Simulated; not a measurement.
Geometry optimisation, RHF/6-31G*.

Input file:

```yaml
crystal:
  periodic: [false, false, false]
  atoms:
    - { symbol: B, position_ang: [0.130615, 0.475533, -0.117916] }
    - { symbol: F, position_ang: [-0.721711, -0.322811, 2.123524] }
    - { symbol: F, position_ang: [1.10554, -0.418074, -0.13763] }
    - { symbol: C, position_ang: [-1.222466, 0.151485, -0.851165] }
    - { symbol: H, position_ang: [-1.496668, -0.887294, -0.698408] }
    - { symbol: H, position_ang: [-2.051679, 0.776784, -0.534111] }
    - { symbol: H, position_ang: [-1.091994, 0.299585, -1.923237] }
    - { symbol: P, position_ang: [0.492344, 2.148748, 0.758559] }
    - { symbol: H, position_ang: [1.825843, 2.379496, 0.402293] }
    - { symbol: H, position_ang: [-0.106825, 3.06609, -0.11011] }
    - { symbol: H, position_ang: [-0.505598, 0.477658, 2.517201] }
basis:
  gaussian: { orbitals: "6-31G*" }
hamiltonian:
  xc: hf
relax:
  f_tol: 0.03
  max_steps: 50
```

Command:

```bash
$ dft run input.yaml --threads 1 --pin off --max-ram 2048MiB --backend cpu --events-out ev --progress --plain --runs-dir out
```

Where does it end, and by what steps?

It converged. After 8 steps the energy has fallen by 0.048 eV; F2 moved furthest, 0.31 Å.

```
step  energy less start (eV)  largest force component (eV/Å)  accepted
   0                  0.0000                           0.552       yes
   1                 -0.0353                           0.332       yes
   2                 -0.0384                           0.629       yes
   3                 -0.0424                           0.368       yes
   4                 -0.0459                           0.143       yes
   5                 -0.0468                           0.128       yes
   6                 -0.0474                           0.107       yes
   7                 -0.0472                           0.135        no
   8                 -0.0479                           0.011       yes
```

```xyz
11
Properties=species:S:1:pos:R:3
B 0.161 0.493 -0.222
F -0.854 -0.343 2.404
F 1.142 -0.391 -0.271
C -1.208 0.153 -0.916
H -1.486 -0.880 -0.727
H -2.027 0.795 -0.609
H -1.093 0.260 -1.995
P 0.539 2.139 0.752
H 1.841 2.407 0.315
H -0.137 3.074 -0.040
H -0.519 0.440 2.738
```

Whether the end is a true minimum wasn't checked by a vibrational analysis.

Time of the run: 23 s on 1 thread of Arm Neoverse V2, on a shared host, peak memory 0.17 GiB.
